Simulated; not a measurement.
All-electron atom: Cd2+ in [Kr] 4d10. Method: scalar-relativistic Kohn-Sham, r2SCAN, spin-polarised, spherical densities, finite nucleus; meta-GGA in the generalised Kohn-Sham scheme; Fermi nuclear charge, rms radius 4.6087 fm; computed with a radial shooting solver on a logarithmic mesh with Libxc functionals.

Radial electron density D(r) = 4 pi r^2 rho(r):

r (bohr)  D(r) (e/bohr)
0.002443          6.243
0.002821          7.884
0.003258          9.900
0.003762          12.35
0.00431           15.12
0.004978          18.57
0.005749          22.58
0.006587          26.88
0.007607          31.93
0.008785          37.37
0.01015           42.99
0.01162           48.20
0.01342           53.28
0.0155            57.47
0.0179            60.35
0.02051           61.59
0.02369           61.21
0.02736           59.33
0.0316            56.60
0.0362            54.18
0.04181           52.98
0.04828           54.26
0.05531           58.18
0.06388           64.66
0.07378           71.81
0.0852            77.08
0.09761           78.16
0.1127            74.24
0.1302            66.38
0.1504            58.01
0.1723            53.27
0.1989            53.73
0.2298            58.53
0.2632            62.85
0.304             62.28
0.3511            54.24
0.4055            41.06
0.4645            28.64
0.5365            20.12
0.6196            17.69
0.7155            19.10
0.8198            20.54
0.9467            19.81
1.093             16.62
1.263             12.26
1.447             8.287
1.671             4.971
1.93              2.720
2.211             1.410
2.553            0.6307
2.948            0.2460
3.405           0.08103
3.901           0.02356
4.505          0.005054
5.203         0.0008238

D(r) has 4 maxima, at r = 0.0213, 0.0945, 0.281, 0.846 bohr, and minima at 0.0421, 0.182, 0.620 bohr, inside which lie 2.01, 11.13, 29.00 electrons.

The calculation behind this took 0.16 s of wall time on one thread (processor not recorded).
